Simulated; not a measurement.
Input (PBE0/def2-TZVPD):

Input:
```yaml
crystal:
  periodic: [false, false, false]
  atoms:
    - {symbol: C, position_ang: [-0.00000000, -0.00000000, -0.63472800]}
    - {symbol: C, position_ang: [0.00000000, 0.00000000, 0.63472800]}
basis:
  gaussian:
    orbitals: def2-TZVPD
hamiltonian:
  xc: {name: PBE0}
total_charge: -2
output: {forces: true}
```

End of the output:

```
integrals: 0.01 GiB planned
348 factors; their error is unknown
mean field: 0.12 GiB planned
mean field evaluation 1: about -2048.8962 eV, gradient 5.9e1 eV
mean field evaluation 2: about -2044.0749 eV, gradient 7.9e1 eV
mean field evaluation 4: about -2062.8903 eV, gradient 1.1e0 eV
mean field evaluation 8: about -2062.8977 eV, gradient 4.4e-2 eV
mean field evaluation 16: about -2062.8977 eV, gradient 1.4e-5 eV
mean field -2062.89768292 eV, -75.8100915650 hartree, gradient 1.4e-5 eV, S^2 0.000000; 0 other end points of the search recorded, 0 dependent functions left out
the calculation of the forces begins
reference -2062.89769782 eV, -75.8100921125 hartree; 7, 7 occupied and 67, 67 virtual orbitals, 348 factors
Total energy: -2062.89769782 eV, -75.8100921125 hartree
Atom 0 at    -0.000000    -0.000000    -0.634728 Å, force     0.000000    -0.000000     0.577567 eV/Å
Atom 1 at     0.000000     0.000000     0.634728 Å, force    -0.000000     0.000000    -0.577567 eV/Å
Dipole moment:    -0.000000     0.000000    -0.000000 e Å
```
